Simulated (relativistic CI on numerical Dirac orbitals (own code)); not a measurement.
**Calculated levels, U7+**

Computed by Dirac-Coulomb-Breit CI, KLI orbitals optimised for each configuration, a model potential for QED, unscaled Slater integrals (own radial code, finite nucleus).

CI space (outside the closed core [Xe] 4f14): 5d10 6s2 6p5, 5d10 6s2 6p4 5f, 5d10 6s 6p6, 5d10 6s2 6p4 6d, 5d10 6s2 6p3 5f 6d, 5d10 6s2 6p4 6f, 5d10 6s 6p5 6d, 5d10 6s2 6p4 7s, 5d10 6s2 6p3 5f 7s, 5d10 6s 6p5 5f, 5d10 6s 6p4 5f2, 5d10 6s2 6p4 6g, 5d10 6s2 6p4 7p, 5d10 6s 6p5 6f, 5d10 6p6 5f, 5d9 6s2 6p5 5f, 5d10 6s2 6p3 5f 5g, 5d10 6s2 6p4 7d, 5d10 6s 6p5 6g, 5d10 6p6 6d, 5d10 6s2 6p4 8s, 5d10 6s2 6p4 5g, 5d10 6s2 6p3 6d 6f, 5d10 6s 6p5 7s, 5d10 6s 6p4 6d2, 5d10 6s2 6p3 6d2, 5d10 6s2 6p2 5f 6d2, 5d10 6s2 6p2 6d3, 5d10 6s2 6p2 6d2 6f, 5d10 6s 6p3 6d3, 5d10 6s2 6p2 6d2 7s, 5d10 6p5 5f2, 5d10 6p4 5f3, 5d10 6p4 5f2 6d, 5d10 6p4 5f2 6f, 5d10 6p4 5f2 7s, 5d10 6s2 6p3 7s2, 5d10 6s2 6p2 5f 7s2, 5d10 6s2 6p2 6d 7s2, 5d10 6s2 6p2 6f 7s2, 5d10 6s 6p3 6d 7s2. Double excitations out of closed p, d and f shells are left out; levels of such configurations are missing from the list, as are those of other unlisted configurations, and high levels can miss mixing partners. These lack a partner that the ground configuration has and come out too high: 5d10 6s 6p5 5f, 5d10 6s2 6p4 6g, 5d10 6s2 6p4 7p, 5d10 6s 6p5 6f, 5d9 6s2 6p5 5f.

The lowest level is 5d10 6s2 6p5 2P°_3/2, with 97 % of that term; Hund's rules for 5d10 6s2 6p5 give 2P° with J = 3/2, in agreement.

```
No.    Configuration  Term     J   E (eV)   %      Next component (%)  Landé g
  1     5d10 6s2 6p5   2P°   3/2   0.0000  97   1 5d10 6s2 6p4 5f 2P°    1.333
  2     5d10 6s2 6p5   2P°   1/2  10.4922  51  24 5d10 6s2 6p4 5f 4D°    0.504
  3       6p4(3P) 5f   4F°   5/2  10.7486  48                  36 2F°    1.002
  4       6p4(3P) 5f   4F°   7/2  11.0748  57                  16 2F°    1.167
  5       6p4(1D) 5f   2D°   3/2  11.2875  39                  31 4F°    0.793
  6       6p4(3P) 5f   4G°   9/2  11.6717  36                  34 4F°    1.184
  7       6p4(3P) 5f   2G°   9/2  12.2003  56                  22 4F°    1.120
  8       6p4(3P) 5f   4G°  11/2  12.4547  69                  30 2H°    1.218
  9       6p4(3P) 5f   4D°   1/2  13.0898  45     44 5d10 6s2 6p5 2P°    0.362
 10       6p4(1S) 5f   2F°   5/2  13.2030  44                  30 4D°    1.055
 11       6p4(3P) 5f   2D°   3/2  13.3527  37                  33 2P°    1.088
 12       6p4(3P) 5f   2F°   7/2  13.8193  56                  23 2G°    1.085
 13       6p4(1S) 5f   2F°   5/2  14.7824  41                  31 2D°    0.906
 14       6p4(1S) 5f   2F°   7/2  15.1052  50                  23 4D°    1.157
 15       6p4(3P) 5f   4F°   3/2  21.4524  66                  24 2D°    0.562
 16       6p4(3P) 5f   4F°   5/2  22.6397  32                  19 4G°    0.994
 17       6p4(3P) 5f   4G°   9/2  22.9992  45                  36 4F°    1.217
 18       6p4(3P) 5f   4G°   7/2  23.2029  51                  27 2F°    1.024
 19       6p4(1D) 5f   2H°   9/2  23.4825  62                  28 2G°    0.992
 20       6p4(1D) 5f   2P°   1/2  24.0902  66                  30 4D°    0.461
 21       6p4(1D) 5f   2P°   3/2  24.1717  52                  32 4D°    1.215
 22       6p4(3P) 5f   2D°   5/2  24.2212  56                  20 4D°    1.135
 23       6p4(3P) 5f   2G°   7/2  24.3225  43                  40 4D°    1.148
 24       6p4(1D) 5f   2H°  11/2  24.3985  69                  30 4G°    1.145
 25       6p4(1D) 5f   2D°   5/2  24.9552  54                  16 4G°    1.085
 26       6p4(1D) 5f   2G°   7/2  25.0421  49                  34 2F°    1.038
 27       6p4(1D) 5f   2F°   7/2  25.4730  64                  24 2G°    1.098
 28       6p4(3P) 6d    4D   3/2  25.7454  39                   28 2D    1.185
 29       6p4(3P) 6d    4D   5/2  25.9698  50                   17 2D    1.262
 30       6p4(3P) 6d    4P   1/2  25.9893  38                   28 2P    1.560
 31       6p4(1D) 5f   2G°   9/2  26.1070  82                  10 4G°    1.121
 32       6p4(1D) 5f   2F°   5/2  26.1881  89                   6 2D°    0.887
 33       6p4(1D) 5f   2D°   3/2  26.3698  85                  12 2P°    0.871
 34       6p4(3P) 6d    4F   7/2  26.5871  34                   31 4D    1.232
 35       6p4(3P) 6d    2P   1/2  27.2499  41                   24 2S    1.345
 36       6p4(3P) 6d    2F   7/2  27.4984  54                   24 4D    1.166
 37       6p4(3P) 6d    4F   9/2  27.6321  69                   27 2G    1.270
 38       6p4(1S) 6d    2D   3/2  28.6005  54                   18 4P    0.977
 39       6p4(1S) 6d    2D   5/2  30.4075  39                   27 4P    1.220
 40  5d10 6s2 6p4 6d    2D   3/2  30.7424  33                   25 2P    1.041
 41       6p4(1S) 6d    2D   5/2  31.4244  41                   24 4F    1.123
 42      5d10 6s 6p6    2S   1/2  32.6738  51   29 5d10 6s2 6p4 6d 4P    2.036
 43       6p4(3P) 6d    4D   1/2  36.0823  67                   14 2P    0.247
 44       6p4(1S) 5f   2F°   5/2  36.5575  51                  22 4G°    0.873
 45       6p4(3P) 6d    4D   3/2  36.8220  29                   18 4F    0.993
```

Energies count from the lowest computed level; ° marks odd parity. Percentages are summed over parent terms; the parents shown are those of the largest component, closed shells are left out there.

The mean weight of the leading LS term, summed over parents, in these 45 levels is 53 %, and that of the leading jj configuration (from the same eigenvectors) 79 %, so jj coupling describes them better and the LS labels are nominal.

At this charge configurations can still be misplaced by up to about 7 % of their energy. Levels and lines within the n = 5 or 6 shells can be off by up to 10 % or somewhat more, and those that change n by about 2 %, since core polarisation is missing. Levels that differ in their count of f electrons can be misplaced by several ten thousand cm⁻¹, since the correlation energy of f electrons is missing or only estimated; rates across such gaps can be off by orders of magnitude.

LS names give the leading component of a level, which can be under half, so a name can repeat, a term be missing and a line seem to break the LS rules.

The calculation behind this took 20 s (wall time) on one thread of Arm Neoverse V1. The host was shared, so the time is rough.
